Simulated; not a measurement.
Reactions of H₆NSbSi (`[SiH3][NH][SbH2]`).

Computed with an electronic-structure code on PBE0-D4/def2-TZVP structures; ΔE is electronic, products minus reactants. CCSD(T)/CBS adds triple-zeta CCSD(T) − MP2 to the extrapolated MP2 energy (def2 sets, frozen cores). This one scheme is used for every species. No spin–orbit coupling; open shells (•) take unrestricted orbitals. Elements past krypton have def2 core potentials. For Ga, Sb outer-core shells are correlated without core-valence functions, which leaves a few kJ/mol of doubt a bond. Scalar relativity is left out up to krypton. One conformer a species, not always the lowest.

| reaction | CCSD/CBS(def2) (kJ/mol) | CCSD(T)/CBS(def2) (kJ/mol) |
| --- | --- | --- |
| `[SiH3][NH][SbH2]` + `[NH2][GaH][SiH3]` → `[SiH3][NH][GaH][SiH3]` + `[NH2][SbH2]` | 4 | 3 |
| `[SiH3][NH][SbH2]` + `CCN` → `CC[NH][SbH2]` + `N[SiH3]` | 7 | 6 |
| `[SiH3][NH][SbH2]` → `[NH][SiH3]`• + `[SbH2]`• | 298 | 311 |
| `[SiH3][NH][SbH2]` + NH₃ → `[NH2][SbH2]` + `N[SiH3]` | 16 | 18 |
| `[SiH3][NH][SbH2]` → `[NH2][SbH2]` + `[SiH2]` | 291 | 294 |

Largest T1 diagnostic: 0.015, for `[NH][SiH3]`•.

Wall times of runs on species here (3 to 12 atoms): PBE0-D4/def2-TZVP relaxation (11 runs), 1.3 to 98 s each; PBE0-D4/def2-TZVP vibrational analysis (9 runs), 0.9 s to 2.7 min each. They ran on 2 to 4 threads of various AMD EPYC, Arm Neoverse and Intel Xeon processors (where recorded). Some hosts were shared with other jobs. The program was a development build.
